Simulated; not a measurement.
Consider the formal exchange of groups at the Si–B bond: `B[Si](C)(F)S` + SiH₄ → `C[Si](F)([SiH3])S` + BH₃.

Isolated molecules relaxed with PBE0-D4/def2-TZVP; ΔE leaves out vibrations. CBS: MP2 limit from def2 TZ/QZ plus the TZ coupled-cluster correction, frozen cores. This one scheme is used for every species. DFT in def2-TZVPP. B3LYP here is the variant with VWN-RPA as its local correlation; programs differ in this. Each species was taken in one conformer, which may not be the lowest. Close contacts that the SMILES don't draw, and that count in the energies: S···B 2.10 Å in `B[Si](C)(F)S`.

```csv
level,ΔE (kJ/mol)
r2SCAN-D4,9.2
ωB97X-V,-7.7
B2PLYP,-5.3
PBE0,9.3
B3LYP,-4.6
MP2/def2-QZVPP,-1.4
HF/CBS(def2),-54.8
MP2/CBS(def2),-2.5
```

Q: What does CCSD(T)/CBS give? (Best estimate.)

A: the program gave: -7.5 kJ/mol. The listed levels differ from it by 16.7, -0.2, 2.2, 16.8, 2.9, 6.1, -47.3, 5.0 kJ/mol.

Largest T1 diagnostic among the species: 0.012.

In def2-TZVPP, CCSD(T) changes the Hartree–Fock value by +49.7 kJ/mol (the triples alone add +7.9 kJ/mol) and MP2 changes it by +54.7 kJ/mol. From PBE to PBE0 (25 % exact exchange), in def2-TZVPP and without D4, ΔE moves by −11.4 kJ/mol. The D4 term adds −3.1 kJ/mol with B3LYP and −2.1 kJ/mol with PBE0; it sums over pairs of atoms, weighted by their polarisabilities, and B3LYP, whose exchange is more repulsive, gets the larger term.

CCSD(T)/CBS has its own doubt, a few kJ/mol and more with outer-core shells, so smaller differences from it don't rank the levels.

Wall-clock times of runs on species here (4 to 12 atoms): PBE0-D4/def2-TZVPP single point (4 runs), 0.45 to 3.8 s each; wB97X-V/def2-TZVPP single point (4 runs), 1.3 to 9.5 s each; PBE0-D4/def2-TZVP relaxation (4 runs), 2 to 48 s each; CCSD(T)/def2-TZVPP single point (4 runs), 0.85 s to 3.6 min each. They ran on 2 to 4 threads of Arm Neoverse V1 or Arm Neoverse V2 (where recorded). Some hosts were shared, and the program was a development build.
